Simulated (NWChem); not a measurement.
# BH2OF3; SMILES of its parts FB(F)F.O

```xyz
7

B     -0.0011     0.2612     0.0285
F      1.0950     0.3019     0.8219
F     -1.1939     0.3157     0.6654
F      0.0845     0.8982    -1.1443
O      0.0172    -1.4313    -0.4224
H     -0.7691    -1.8238    -0.0159
H      0.7846    -1.8209     0.0211
```
Atoms are numbered in this order, from 1.

Results from NWChem. Pople sets run with spherical d functions. STO-3G and 3-21G are far too small for this property and stand as cheap habits. Geometry: optimised at PBE0/def2-SVP. GIAO values for the isolated, static molecule; σ is the absolute isotropic shielding, δ = σ(reference) − σ with the isolated reference molecule computed at the same levels (11B: boron trifluoride, 19F: trichlorofluoromethane, 1H: tetramethylsilane, 17O: water).

| level | δ B1 (ppm) | δ F2 (rotor mean) (ppm) | δ O5 (ppm) | δ H6 (ppm) | δ H7 (ppm) | relative time |
|---|---|---|---|---|---|---|
| PBE0/pcSseg-1 | -10.0 | -149.7 | 76.4 | 3.29 | 3.27 | 20 |
| B3LYP/6-311G** | -9.4 | -157.4 | 78.4 | 2.69 | 2.67 | 20 |
| Hartree-Fock/6-31G* | -7.2 | -99.2 | 46.9 | 3.48 | 3.46 | 8 |
| Hartree-Fock/STO-3G | -6.6 | -87.4 | -0.7 | 2.17 | 2.16 | 1 |

Times are rough ratios from one shared machine.
